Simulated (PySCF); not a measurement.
Computed with PySCF 2.14.0 with PBE-D3(BJ)/def2-TZVP // PBE0-D4/def2-TZVP. Isolated molecules, 0 K electronic values unless said otherwise. One relaxed conformer stands for a flexible species; it need not be the lowest. 

Reference species (SMILES): `N[SiH](N)[SiH3]` (neutral, multiplicity 1).

```
Quantity         Result
-------------  --------
LUMO           -0.69 eV
HOMO–LUMO gap   5.00 eV
```

Changed species: `N[SiH2][SiH2]N`.

### Question
Give the shifts of the LUMO and HOMO–LUMO gap.

### Answer
the LUMO falls by 0.28 eV, to -0.97 eV; the HOMO–LUMO gap decreases by 0.24 eV, to 4.76 eV.
